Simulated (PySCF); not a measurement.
## TDDFT excited states: C12H14

Species: C₁₂H₁₄.
Atom-mapped SMILES: `[cH:1]1[cH:2][c:3]2[c:4]([c:5]([CH:6]3[CH2:7][CH2:8][CH2:9][CH2:10]3)[cH:11]1)[CH2:12]2` (hydrogens: H13 on C1; H14 on C2; H15 on C6; H16, H17 on C7; H18, H19 on C8; H20, H21 on C9; H22, H23 on C10; H24 on C11; H25, H26 on C12)

Structure used (PBE0-D3(BJ)/def2-SVP), in Å, numbered top down from 1:
```xyz
26
C12H14 angstrom
C      2.7063   -0.3387    0.5962
C      3.3116    0.6491   -0.2049
C      2.4093    1.3168   -1.0062
C      1.0836    1.0703   -1.0323
C      0.4317    0.1154   -0.2690
C     -1.0508   -0.1280   -0.2688
C     -1.6878   -0.1111   -1.6843
C     -2.5724    1.1352   -1.7278
C     -3.0707    1.2581   -0.2918
C     -1.8145    0.9679    0.5251
C      1.3283   -0.5918    0.5631
C      1.5898    2.1480   -1.9367
H      3.3284   -0.9349    1.2694
H      4.3875    0.8364   -0.1689
H     -1.2285   -1.1073    0.2023
H     -0.9264   -0.1264   -2.4782
H     -2.3071   -1.0121   -1.8190
H     -3.3792    1.0670   -2.4733
H     -1.9646    2.0206   -1.9826
H     -3.8421    0.4928   -0.0966
H     -3.5174    2.2375   -0.0608
H     -2.0192    0.6646    1.5627
H     -1.1916    1.8760    0.5748
H      0.9269   -1.3777    1.2103
H      1.6472    1.9671   -3.0210
H      1.3901    3.2026   -1.6921
```

The calculation used PySCF, TDDFT B3LYP/def2-SVPD, vertical, gas phase, core orbitals frozen in the response.

```
state  E (eV)  λ (nm)  ν̃ (cm⁻¹)       f  |μ| (D)  main configurations (H = HOMO, L = LUMO)
   S1    5.15   241.0      41500   0.021     1.03                  H→L (60%), H-1→L+1 (32%)
   S2    5.68   218.3      45820   0.012     0.74                  H→L+1 (57%), H-1→L (34%)
   S3    6.04   205.4      48690  0.0034     0.39                               H-2→L (99%)
   S4    6.17   201.1      49730  0.0045     0.44                               H→L+2 (89%)
   S5    6.23   199.0      50250  0.0010     0.20                             H-2→L+1 (97%)
   S6    6.34   195.5      51160   0.527     4.68                  H-1→L (56%), H→L+1 (34%)
   S7    6.42   193.2      51750  0.0064     0.51                             H-1→L+2 (92%)
   S8    6.50   190.9      52390   0.051     1.44                   H→L+3 (72%), H→L+4 (8%)
   S9    6.55   189.2      52850   0.321     3.59     H-1→L+1 (52%), H→L (24%), H→L+3 (12%)
  S10    6.70   185.2      54000   0.040     1.25                             H-1→L+3 (88%)
```

Triplets, Tamm–Dancoff:

```csv
state,E (eV),λ (nm),"main configurations (H = HOMO, L = LUMO)"
T1,4.02,308.4,"H-1→L (43%), H→L+1 (42%), H→L (9%)"
T2,4.47,277.4,"H→L (82%), H-1→L+1 (11%)"
T3,4.55,272.2,"H→L+1 (51%), H-1→L (48%)"
T4,4.99,248.6,H-1→L+1 (86%)
```

The lowest singlet comes at 241 nm (496 kJ/mol) in the ultraviolet; it is weak; its leading configuration is HOMO→LUMO (60%). The strongest level in the table is S6 at 6.34 eV (195 nm, f = 0.527). Löwdin shares by element: HOMO carbon 68% or more (atoms not listed hold the other 31%); LUMO carbon 63% or more (atoms not listed hold the other 37%). Orbital energies (eV): HOMO-3 -8.68, HOMO-2 -7.81, HOMO-1 -6.79, HOMO -6.57, LUMO -0.49, LUMO+1 -0.22, LUMO+2 0.36. Of the 10 states listed, 6 reach f = 0.01 and none stays under 0.0005. The listed states span 1.55 eV, and the widest gap between neighbours is 0.54 eV (S1 to S2). No computed singlet lies in the visible range (380 to 750 nm); the lowest, at 241 nm, stands 1.88 eV above its violet end (3.26 eV). The window holds the lowest 10 singlets.

One conformer stands for the species.

The TDDFT B3LYP/def2-SVPD run behind this (26 atoms in its input) took 2.6 min of wall time on 2 threads of Intel Xeon Platinum 8259CL, with a peak memory of 2 GiB. The host was shared, so the time is rough.
